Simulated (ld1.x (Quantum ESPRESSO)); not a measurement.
**protactinium (Pa): excitation energies, all-electron against RRKJ**

protactinium (Pa), norm-conserving RRKJ (Kleinman–Bylander form), made with ld1.x (Quantum ESPRESSO) 7.5 (LDA (PZ), fully relativistic). Core [Xe] 4f14, reference 5d10 5f2 6s2 6p6 6d1 7s0 7p0 (charge +2). Waves: 6p (bound): rc 2.65 bohr; 5d (bound): rc 1.20 bohr; 5f (bound): rc 1.45 bohr; 6s (bound): rc 1.40 bohr. Local part: the s channel. Core correction: none.

Open shells are filled in proportion to 2j + 1 (rel_dist='average').

Occupied shells without a wave of their own: 6d. They enter only through the test configuration that unscreens the potential.

Energies are relative to the spin-unpolarised reference configuration 5d10 5f2 6s2 6p6 6d1 7s0 7p0; without spin polarisation the order of configurations can differ from experiment. Not all tests gave a result: 3 of 7 tests not solved or not reliable. Left out of the table: 5d10 5f2 6s2 6p6 6d1 7s2 7p0 (solver errors, printed error -5222 eV); 5d10 5f2 6s2 6p6 6d1 7s1 7p0 (solver errors, printed error -12.1 eV); 5d10 5f2 6s2 6p6 6d2 7s1 7p0 (solver errors, printed error -5225 eV).

| valence configuration | charge | ΔE all-electron (eV) | error AE − PS (meV) |
| --- | --- | --- | --- |
| 5d10 5f2 6s2 6p6 6d0 7s0 7p0 | +3 | 18.064 | +1080 |
| 5d10 5f1 6s2 6p6 6d1 7s2 7p0 | +1 | -11.620 | +278 |

(1) What are ΔE and the potential's error for 5d10 5f2 6s2 6p6 6d2 7s0 7p0?

(2) What are ΔE and the potential's error for 5d10 5f1 6s2 6p6 6d2 7s2 7p0?

A Bessel basis up to 400 Ry misses an occupied level by 1.18 Ry, so cutoffs and ghosts were not judged. The potential misses its own reference levels by up to 1.0 eV.

## Answers

(1) ΔE = -10.651 eV all-electron; the error (AE − PS) is -662 meV.

(2) ΔE = -18.069 eV all-electron; the error (AE − PS) is -568 meV.

These tests converged, but a pseudo level misses the all-electron one widely, so the file describes the atom poorly there or has found another state: 5d10 5f2 6s2 6p6 6d2 7s0 7p0: empty 7s by 6.1 eV. The 6d level has no wave, so the channel is fitted at the deeper level alone: the likely source of the large errors.

Run time: the calculation behind this needed 7.7 s of wall time on one thread (processor not recorded).
